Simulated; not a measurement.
Np IV, configuration [Rn] 5f3 7d1 (not the ground configuration). Method: scalar-relativistic Kohn-Sham, PBE, spin-polarised, spherical densities, finite nucleus; open shells are filled with parallel spins first (spin-orbit coupling, left out, can overturn this in heavy ions); Fermi nuclear charge, rms radius 5.7436 fm; computed with a radial shooting solver on a logarithmic mesh with Libxc functionals.

Radial electron density D(r) = 4 pi r^2 rho(r):

r (bohr)   D(r) (e/bohr)   spin D(r)
0.0005404          10.21  -0.0000146
0.0007502          15.99  -0.0000226
0.001041           24.58  -0.0000344
0.001434           36.58  -0.0000503
0.001991           53.34  -0.0000717
0.002764           74.61  -0.0000970
0.003836           98.58   -0.000122
0.005283           120.2   -0.000142
0.007334           133.5   -0.000155
0.01018            132.3   -0.000183
0.01413            121.4   -0.000294
0.01946            120.6   -0.000579
0.02702            147.5    -0.00102
0.03751            180.6    -0.00111
0.05207            171.3     0.00114
0.0717             145.2      0.0155
0.09954            167.6      0.0857
0.1382             163.4       0.296
0.1918             110.6       0.606
0.2642             125.0       0.611
0.3667             100.5       0.115
0.5091             48.02       0.206
0.7067             38.34        1.69
0.981              22.06        2.77
1.351              12.24        2.19
1.875              6.083       0.922
2.603              1.248       0.151
3.614             0.1897       0.120
4.977             0.3091       0.308
6.909             0.1148       0.115
9.591           0.006973     0.00697

D(r) has 5 maxima, at r = 0.00840, 0.0416, 0.117, 0.286, 4.94 bohr, and minima at 0.0170, 0.0734, 0.206, 3.61 bohr, inside which lie 1.84, 10.81, 30.20, 89.10 electrons.

Run time: the run behind this took 0.4 s of wall time on one thread (processor not recorded).
